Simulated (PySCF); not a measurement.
## MoSeF4: 2 charge schemes on one density

Compound: MoSeF4 (singlet state).
Geometry (PBE0-D3(BJ)/def2-SVP, Å), atoms numbered from 1 in this order:
```xyz
6
F4MoSe angstrom
Mo     0.000    0.000   -0.047
Se     0.003   -0.010    2.153
F      1.771    0.007   -0.530
F     -0.005    1.774   -0.519
F     -1.772   -0.002   -0.524
F      0.004   -1.769   -0.534
```

Density: PBE0/pcSseg-1 (def2-TZVP on Mo) (PySCF); schemes: Mulliken and ESP-fitted. Isolated species at its PBE0-D3(BJ)/def2-SVP geometry, gas phase. Atoms past krypton carry effective core potentials; spin–orbit coupling is left out. The calculation is non-relativistic apart from the core potentials, for selenium too.

Task: What partial charge does each atom carry?

Result: In e; atoms taken as equivalent share a row and are averaged (×n: the atom named and its like, n in all):

| atom | environment | Mulliken | ESP-fitted |
| --- | --- | --- | --- |
| Mo1 | molybdenum bonded to 4 F and Se | +1.554 | +1.085 |
| Se2 | selenium bonded to Mo | -0.040 | -0.038 |
| F3/F4/F5/F6 | fluorine bonded to Mo | -0.378 | -0.262 |

Mean size of the charges over all atoms: Mulliken 0.518 e, ESP-fitted 0.362 e. Each set sums to the total charge, 0, to within 0.001 e. The ESP scheme is a least-squares fit of atom-centred charges to the potential on four shells outside the van der Waals surface, with the total charge fixed. The Mulliken scheme counts on each atom the diagonal of the density matrix times the overlap matrix over that atom's basis functions.

Lowest charge. All schemes agree: Mulliken F3/F4/F5/F6 (-0.378); ESP-fitted F3/F4/F5/F6 (-0.262).

Highest charge. All schemes agree: Mulliken Mo1 (+1.554); ESP-fitted Mo1 (+1.085).

Task: Sum the charges by element, for elements with more than one atom.

Result: 
```
element  atoms  Mulliken  ESP-fitted
      F      4    -1.514      -1.047
```

Task: How many electrons does the ESP-fitted scheme count on F3?

Result: Its own charge is -0.262 e, so Z − q = 9.262.

Timing: the PBE0/pcSseg-1 Mo:def2-TZVP NMR shielding run behind this (6 atoms in its input) took 10 s (wall time) on one thread (processor not recorded).
